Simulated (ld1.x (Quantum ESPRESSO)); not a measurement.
**lutetium: TM pseudisation with LDA (PZ), fully relativistic reference atom.**

The input file (ld1.x (Quantum ESPRESSO) 7.5):

```
&input
   title='Lu', zed=71., rel=2, dft='PZ', iswitch=3,
   config='[Xe] 4f14 5d1 6s2 6p0', rel_dist='average',
   nld=7, rlderiv=2.95, eminld=-6.0, emaxld=5.0, deld=0.02
 /
 &inputp
   pseudotype=2, tm=.true., lloc=0,
   nlcc=.true.,
   file_pseudopw='Lu.UPF', file_wfcaegen='ae.wfc', file_wfcncgen='nc.wfc', file_beta='beta', file_chi='chi'
 /
4
5P  2  1   6.00   0.00  1.75  1.75  0.0
5D  3  2   1.00   0.00  2.70  2.70  0.0
4F  4  3  14.00   0.00  0.65  0.65  0.0
5S  1  0   2.00   0.00  1.65  1.65  0.0
 &test
   configts(1)='4f14 5s2 5p6 5d1 6s2 6p0'
 /
```

Command:

```bash
ld1.x < Lu.in > Lu.out
```

Resulting log (shortened: banner, matrices, multipoles, cross overlaps and the repeated all-electron block are left out):

```
[... start of the log left out ...]
 state nlj           4           3   2.5000000000000000       not converged
 state nlj           4           3   3.5000000000000000       not converged
 state nlj           4           3   2.5000000000000000       not converged
 state nlj           4           3   3.5000000000000000       not converged
 state nlj           5           2   1.5000000000000000       not converged
 state nlj           5           2   2.5000000000000000       not converged
 state nlj           6           1  0.50000000000000000       not converged
 state nlj           6           1   1.5000000000000000       not converged
 classical turning point too close to mesh           6           0          -1
     Computing logarithmic derivative in   2.94789

       Warning: n=4, l=3 expected 0 nodes, found 1
       Setting wfc to zero for this iteration
       (This warning will only be printed once per wavefunction)

       Warning: n=1, l=0 expected 0 nodes, found 1
       Setting wfc to zero for this iteration
       (This warning will only be printed once per wavefunction)

       Warning: n=2, l=1 expected 0 nodes, found 1
       Setting wfc to zero for this iteration
       (This warning will only be printed once per wavefunction)

       Warning: n=3, l=2 expected 0 nodes, found 1
       Setting wfc to zero for this iteration
       (This warning will only be printed once per wavefunction)

     [... 2 repeated lines left out ...]
       (This warning will only be printed once per wavefunction)

 %%%%%%%%%%%%%%%%%%%%%%%%%%%%%%%%%%%%%%%%%%%%%%%%%%%%%%%%%%%%%%%%%%%%%%%%%%%%%%
     Error in routine run_pseudo (1):
     Errors in PS-KS equation
 %%%%%%%%%%%%%%%%%%%%%%%%%%%%%%%%%%%%%%%%%%%%%%%%%%%%%%%%%%%%%%%%%%%%%%%%%%%%%%

     stopping ...
```

The run stopped because the pseudo-atom solver did not find the valence states with the expected number of nodes, which is the usual sign of a ghost state.

The run took about 1.5 s on one core of a shared server CPU.
